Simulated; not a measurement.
Reactions of BH$_{7}$OSi$_{2}$, SMILES `B[SiH2][SiH2]O`.

Computed with an electronic-structure code on PBE0-D4/def2-TZVP structures; ΔE is electronic, products minus reactants. CCSD(T)/CBS adds triple-zeta CCSD(T) − MP2 to the extrapolated MP2 energy (def2 sets, frozen cores). This one scheme is used for every species. Functionals use def2-TZVPP. For As, Ge outer-core shells are correlated without core-valence functions, which leaves a few kJ/mol of doubt a bond. Scalar relativity is left out up to krypton. Each species was taken in one conformer, which may not be the lowest.

```json
{"reaction": "`B[SiH2][SiH2]O` + `OC[AsH2]` → `B[AsH]CO` + `O[SiH2][SiH3]`", "CCSD(T)/CBS(def2) (kJ/mol)": "-42"}
{"reaction": "`B[SiH2][SiH2]O` + H₂S → `O[SiH2][SiH2]S` + BH₃", "CCSD(T)/CBS(def2) (kJ/mol)": "?"}
{"reaction": "`B[SiH2][SiH2]O` + `C#CC[SiH3]` → `B[SiH2][SiH2][SiH3]` + `C#CCO`", "CCSD(T)/CBS(def2) (kJ/mol)": "?"}
{"reaction": "`B[SiH2][SiH2]O` + `FCCl` → `B[SiH2]C(F)Cl` + `O[SiH3]`", "CCSD(T)/CBS(def2) (kJ/mol)": "22"}
{"reaction": "`B[SiH2][SiH2]O` + `BO` → `BO[SiH2]B` + `O[SiH3]`", "CCSD(T)/CBS(def2) (kJ/mol)": "?"}
{"reaction": "`B[SiH2][SiH2]O` + `F/C=N/P` → `O[SiH2][SiH2]P` + `BN=CF`", "CCSD(T)/CBS(def2) (kJ/mol)": "-180"}
{"reaction": "`B[SiH2][SiH2]O` + `FC1[SiH2]S1` → `B[SiH2][SiH3]` + `O[Si@H]1S[C@H]1F`", "CCSD(T)/CBS(def2) (kJ/mol)": "-29"}
{"reaction": "`B[SiH2][SiH2]O` + `C=N` → `C=N[SiH2][SiH2]O` + BH₃", "CCSD(T)/CBS(def2) (kJ/mol)": "-42"}
{"reaction": "`B[SiH2][SiH2]O` + `C[SiH2][GeH3]` → `B[SiH2][GeH3]` + `C[SiH2][SiH2]O`", "CCSD(T)/CBS(def2) (kJ/mol)": "1"}
{"reaction": "`B[SiH2][SiH2]O` + `CB[SiH2]C` → `B[SiH2]B[SiH2]C` + `C[SiH2]O`", "CCSD(T)/CBS(def2) (kJ/mol)": "3"}
```

(1) Fill in the missing values. (An estimate is asked.)

Largest T1 diagnostic: 0.015, for `B[SiH2]B[SiH2]C`.

Results:

(1) The calculation gave: `B[SiH2][SiH2]O` + H₂S → `O[SiH2][SiH2]S` + BH₃: -67.3 kJ/mol; `B[SiH2][SiH2]O` + `C#CC[SiH3]` → `B[SiH2][SiH2][SiH3]` + `C#CCO`: +162.2 kJ/mol; `B[SiH2][SiH2]O` + `BO` → `BO[SiH2]B` + `O[SiH3]`: -76.5 kJ/mol.

Wall times of runs on species here (3 to 15 atoms): PBE0-D4/def2-TZVPP single point (29 runs), 0.25 to 6 s each on 2 to 4 threads; PBE0-D4/def2-TZVP relaxation (28 runs), 0.6 to 84 s each on 2 to 4 threads; CCSD(T)/def2-TZVPP single point (29 runs), 0.3 s to 10 min each on 2 to 4 threads, plus one NVIDIA H100 GPU for one of the runs; PBE0-D4/def2-TZVP vibrational analysis (25 runs), 2.9 s to 3.8 min each on 2 to 4 threads. They ran on various AMD EPYC, Arm Neoverse and Intel Xeon processors (where recorded). Some hosts and some GPUs were shared with other jobs. The program was a development build.
